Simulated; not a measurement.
Values are calculated unless marked as measured or tabulated.
Polarisability of the rutherfordium ion Rf6+, [Rn] 5f12, at imaginary frequency. Code: a radial shooting solver on a logarithmic mesh with Libxc functionals. Model: scalar-relativistic Kohn-Sham, LDA (Slater exchange, Perdew-Wang correlation), spin-polarised, spherical densities, finite nucleus; open shells are filled with parallel spins first (spin-orbit coupling, left out, can overturn this in heavy ions); Fermi nuclear charge, rms radius 5.95 fm (estimated from 0.836 A^(1/3) + 0.57 fm). Response by self-consistent Sternheimer equations with the Hartree and adiabatic LDA kernel, the relativistic mass of each level held fixed and spin-orbit coupling left out.

| w (hartree) | alpha1(iw) (bohr^3) |
|---|---|
| 0.00266 | 3.206 |
| 0.0143 | 3.206 |
| 0.0360 | 3.205 |
| 0.0697 | 3.203 |
| 0.118 | 3.195 |
| 0.186 | 3.179 |
| 0.280 | 3.145 |
| 0.413 | 3.078 |
| 0.605 | 2.946 |
| 0.892 | 2.702 |
| 1.35 | 2.290 |
| 2.12 | 1.697 |
| 3.59 | 1.028 |
| 6.94 | 0.4517 |
| 17.5 | 0.1093 |

Static values: alpha1 = 3.206 bohr^3 (0.4752 angstrom^3; uncoupled 6.129). C6 = 18.16, triple-dipole C9 = 41.14 atomic units. One-pole (London) frequency 4 C6 / (3 alpha1^2) = 2.355 hartree, against 3.502 for minus the highest occupied eigenvalue.

Time and hardware: the run behind this took 1.8 s of wall time on one thread (processor not recorded).
